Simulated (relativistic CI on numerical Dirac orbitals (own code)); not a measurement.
## Md3+: 6s photoemission

Computed with this model: Dirac-Coulomb-Breit CI, separate exchange-only KLI orbitals for each configuration, model QED (radiative potential, 1s self-energy scaled to tabulated hydrogen-like ionisation energies), multiplet model of photoemission in the sudden approximation, unscaled Slater integrals; configurations [Rn] 5f12 → [Xe] 4f14 5d10 5f12 6s 6p6; 300 K; Lorentzian 2 eV and Gaussian 0.6 eV FWHM. Energies are those of the free ion, without screening or charge transfer. The energies are binding energies and can lie tens of eV above those of solids. Without intra-shell correlation the exchange splitting of an s hole comes out too large, often by half or more. S is read from ⟨S²⟩ = S(S + 1).

Computed curve for free ion, scaled to 100 at the maximum (points under 2 are left out and the grid is thinned):

```tsv
Energy (eV)	Intensity
92.8	2.1
93.2	2.3
93.6	2.6
94.2	3.0
94.6	3.4
95.0	3.9
95.4	4.4
96.0	5.6
96.4	6.6
96.8	7.9
97.2	9.6
97.8	13.5
98.2	17.5
98.6	23.4
99.0	32.7
99.4	46.9
100.0	78.2
100.4	95.9
100.8	100.0
101.2	93.1
101.8	73.0
102.2	56.6
102.6	43.8
103.0	36.9
103.6	35.4
104.0	35.2
104.4	31.2
104.8	24.3
105.2	17.9
105.8	11.7
106.2	9.2
106.6	7.5
107.0	6.1
107.6	4.7
108.0	4.0
108.4	3.5
108.8	3.1
109.4	2.6
109.8	2.3
110.2	2.1
```

The ground state has S = 0.98, and the centroid lies at 101.40 eV.
